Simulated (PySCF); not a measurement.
## How the method moves the HOMO and LUMO of `CC[S][AlH][CH3]`

Species: C3H9AlS.
Z-matrix (Å and degrees, PBE0-D3(BJ)/def2-SVP geometry), rows numbered from 1:
```
C 
C   1  1.5148
S   2  1.8393  1  112.90
Al  3  2.1837  2  101.92  1    88.58
C   4  1.9509  3  118.31  2  -177.74
H   1  1.1023  2  110.62  3   175.40
H   1  1.1012  2  111.04  3   -64.84
H   1  1.1000  2  111.13  3    55.08
H   2  1.1004  1  111.11  3   123.39
H   2  1.1003  1  110.99  3  -117.69
H   4  1.5923  3  116.07  2     3.19
H   5  1.1013  4  112.49  3   176.73
H   5  1.1026  4  111.00  3    55.69
H   5  1.1031  4  110.87  3   -62.59
```

Basis pcSseg-1 throughout (PySCF), one geometry. One conformer (not necessarily the lowest) at the PBE0-D3(BJ)/def2-SVP geometry, without solvent, vibrations or thermal averaging.

Task: How do the orbital energies, the gap and the dipole change with the method?

Result: 
```csv
method,kind,HOMO (eV),LUMO (eV),gap (eV),μ (D),SCF cycles
BLYP,GGA,-5.72,-1.53,4.19,0.97,14
B97-D,GGA,-5.85,-1.56,4.29,1.05,14
OPBE,GGA,-5.89,-1.48,4.41,1.12,14
PBE,GGA,-5.91,-1.68,4.22,1.02,14
KT3,GGA,-5.96,-1.64,4.32,1.04,14
KT2,GGA,-5.99,-1.76,4.23,1.03,14
BP86,GGA,-6.01,-1.73,4.28,1.04,13
LDA,LDA,-6.03,-1.89,4.14,1.04,13
B3LYP,global hybrid,-6.79,-1.12,5.67,1.10,12
B97-2,global hybrid,-6.80,-0.94,5.86,1.18,12
PBE0,global hybrid,-7.05,-0.96,6.09,1.18,12
mPW1PW91,global hybrid,-7.08,-0.97,6.11,1.19,12
BHandHLYP,global hybrid,-8.04,-0.18,7.86,1.26,12
CAM-B3LYP,range-separated hybrid,-8.31,-0.02,8.29,1.20,12
wB97X-D,range-separated hybrid,-8.89,0.71,9.59,1.28,13
HF,Hartree–Fock,-9.67,1.73,11.40,1.45,10
LC-wPBE,range-separated hybrid,-9.71,0.98,10.69,1.35,12
```

The HOMO spans 3.99 eV, from BLYP down to LC-wPBE, and the gap runs from 4.14 eV (LDA) to 11.40 eV (HF). Over the methods BLYP (0 %), B97-D (0 %), OPBE (0 %), PBE (0 %), KT3 (0 %), KT2 (0 %), BP86 (0 %), LDA (0 %), B3LYP (20 %), B97-2 (21 %), PBE0 (25 %), mPW1PW91 (25 %), BHandHLYP (50 %), HF (100 %), a straight line through the gap against the share of exact exchange rises by 0.72 eV for each 10 % (correlation coefficient 0.999). The dipole ranges from 0.97 D (BLYP) to 1.45 D (HF). This basis has no diffuse functions.

Cost: 17 timed runs behind this (inputs of 14 atoms) took 8.4 to 31 s of wall time each (median 18 s), on one thread of Arm Neoverse N1 or Arm Neoverse V1. Among them: HF/pcSseg-1 NMR shielding, 8.4 s; B97-2/pcSseg-1 NMR shielding, 17 s; BHandHLYP/pcSseg-1 NMR shielding, 18 s; KT2/pcSseg-1 NMR shielding, 18 s; KT3/pcSseg-1 NMR shielding, 19 s; LC-wPBE/pcSseg-1 NMR shielding, 31 s. Each time covers all that its run computed. The hosts were shared, so the times are rough.
